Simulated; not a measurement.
`CCBB[SiH3]` + H₂ → `BB[SiH3]` + ethane  (hydrogenolysis of a B–C bond)

Calculated with an electronic-structure code (gas phase, PBE0-D4/def2-TZVP geometries, no zero-point term in ΔE). CBS: MP2 limit from def2 TZ/QZ plus the TZ coupled-cluster correction, frozen cores. This one scheme is used for every species. Each species was taken in one conformer, which may not be the lowest.

`CCBB[SiH3]`:

Z-matrix (Å, degrees):
```
C
C 1 1.525
H 1 1.093 2 111.8
H 1 1.093 2 111.1 3 -119.9
H 1 1.092 2 111.0 3 120.8
B 2 1.565 1 116.8 3 -173.8
H 2 1.095 1 111.1 3 55.0
H 2 1.106 1 109.3 3 -59.5
B 6 1.624 2 129.2 1 -157.5
H 6 1.213 2 116.9 1 29.2
Si 9 2.016 6 121.1 2 -82.9
H 9 1.200 6 123.6 2 98.7
H 11 1.490 9 112.2 6 -132.5
H 11 1.489 9 114.6 6 -8.9
H 11 1.494 9 106.2 6 109.7
```

H₂:

Z-matrix (Å, degrees):
```
H
H 1 0.746
```

`BB[SiH3]`:

```xyz
9

B     0.928    1.352   -0.562
B    -0.251    0.758    0.355
Si   -0.547   -1.243    0.251
H     2.066    1.397   -0.179
H     0.742    1.671   -1.705
H    -0.987    1.341    1.098
H    -0.379   -1.820    1.615
H    -1.944   -1.493   -0.201
H     0.373   -1.962   -0.671
```

`CC`:

Cartesian coordinates in Å:
```
C 0.037 0.626 -0.428
C -0.037 -0.626 0.428
H 0.849 0.563 -1.157
H -0.891 0.785 -0.983
H 0.211 1.516 0.181
H -0.849 -0.563 1.157
H 0.891 -0.785 0.983
H -0.211 -1.516 -0.181
```

| level | ΔE (kcal/mol) |
| --- | --- |
| SCS-MP2/def2-TZVPP | -6.7 |
| HF/def2-QZVPP | -12.1 |

**Question.** What does CCSD(T)/CBS give? (Estimate.)

**Answer.** Computed: -5.7 kcal/mol. The listed levels differ from it by -1.0, -6.4 kcal/mol.

Largest T1 diagnostic among the species: 0.015.

From PBE to PBE0 (25 % exact exchange), in def2-TZVPP and without D4, ΔE moves by −0.7 kcal/mol. In def2-TZVPP, CCSD(T) changes the Hartree–Fock value by +5.9 kcal/mol (the triples alone add +1.1 kcal/mol) and MP2 changes it by +6.9 kcal/mol. The D4 term adds +2.3 kcal/mol with B3LYP and +1.3 kcal/mol with PBE0; it sums over pairs of atoms, weighted by their polarisabilities, and B3LYP, whose exchange is more repulsive, gets the larger term.

B3LYP here is the variant with VWN-RPA as its local correlation; programs differ in this.

CCSD(T)/CBS has its own doubt, a few kJ/mol and more with outer-core shells, so smaller differences from it don't rank the levels.

Wall-clock times of runs on species here (2 to 15 atoms): PBE0-D4/def2-TZVPP single point (4 runs), 0.05 to 2.9 s each on 2 to 4 threads; PBE0-D4/def2-TZVP relaxation (4 runs), 0.15 to 46 s each on 2 to 4 threads; CCSD(T)/def2-TZVPP single point (4 runs), 0.1 s to 12 min each on 2 to 4 threads; MP2/def2-QZVPP single point (2 runs), 9.5 to 27 s each on 2 to 4 threads; PBE0-D4/def2-TZVP vibrational analysis (3 runs), 0.15 to 47 s each on 2 threads; CCSD(T)/def2-QZVPP single point (2 runs), 0.15 s to 4.8 min each on 2 threads. They ran on Arm Neoverse V2 or Intel Xeon Platinum 8581C (where recorded). Some hosts were shared, and the program was a development build.
